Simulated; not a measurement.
Values are calculated unless marked as measured or tabulated.
Question: Species: neutral meitnerium. Configuration: [Rn] 5f14 6d7 7s2 (a chosen configuration; the ground configuration is not known). Level of theory: non-relativistic Kohn-Sham, exchange-only r2SCAN, spin-unpolarised, spherical densities, point nucleus; meta-GGA in the generalised Kohn-Sham scheme; relativity is left out, which matters for an element this heavy (a radial shooting solver on a logarithmic mesh with Libxc functionals). Some entries of the table are withheld. Estimate them.

orbital  occ.  eigenvalue (eV)  <1/r> (bohr^-1)  r(max) (bohr)
1s          2        -142979.1            108.4       0.009207
2s          2        -25709.43            25.91        0.04957
2p          6        -25005.61            25.95        0.03830
3s          2        -6871.673              (1)         0.1325
3p          6        -6515.110            10.33         0.1238
3d         10        -5849.166            10.30        0.09590
4s          2        -1910.029            4.866         0.2826
4p          6        -1734.957              (2)         0.2782
4d         10              (3)            4.662         0.2643
4f         14              (4)            4.475         0.2177
5s          2        -455.3275            2.368         0.5573
5p          6        -379.3452            2.285         0.5668
5d         10        -241.9284            2.106         0.5873
5f         14         -68.9981            1.750         0.6338
6s          2              (5)            1.038          1.147
6p          6              (6)           0.9431          1.226
6d          7          -8.6823           0.6948          1.492
7s          2          -4.0002           0.3354          3.074

Answer: 
(1) 3s <1/r> (bohr^-1): 10.37
(2) 4p <1/r> (bohr^-1): 4.794
(3) 4d eigenvalue (eV): -1406.494
(4) 4f eigenvalue (eV): -945.6389
(5) 6s eigenvalue (eV): -68.6662
(6) 6p eigenvalue (eV): -44.8129

Run time: the calculation behind this took 0.14 s of wall time on one thread (processor not recorded).
